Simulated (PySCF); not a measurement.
CsF, singlet, at a GFN2-xTB geometry (such geometries of metal compounds can be far from the true shape) (core potentials on Cs).

PySCF was given this input:
```python
from pyscf import gto, scf, dft

mol = gto.Mole()
mol.atom = '''
    Cs   -0.000000   -0.000000   -0.324136
    F     0.000000    0.000000    1.980834
'''
mol.basis = 'def2-tzvp'
mol.ecp = {'Cs': 'def2-tzvp'}
mol.charge = 0
mol.spin = 0
mol.verbose = 4
mol.build()

mf = dft.RKS(mol)
mf.xc = 'revpbe'
mf.grids.atom_grid = (99, 590)
mf.grids.prune = None
mf.kernel()
```

What does this run give for the Mulliken (on the basis functions themselves) charges in atom order, dipole moment, nuclear repulsion energy, HOMO-LUMO gap, total energy, number of basis functions?


```yaml
Mulliken (on the basis functions themselves) charges in atom order: Cs1 0.68, F2 -0.68
dipole_moment: 6.95 D
nuclear_repulsion_energy: 18.5961 Eh
HOMO-LUMO gap: 3.50 eV
total_energy: -120.0926 Eh
number_of_basis_functions: 60
```
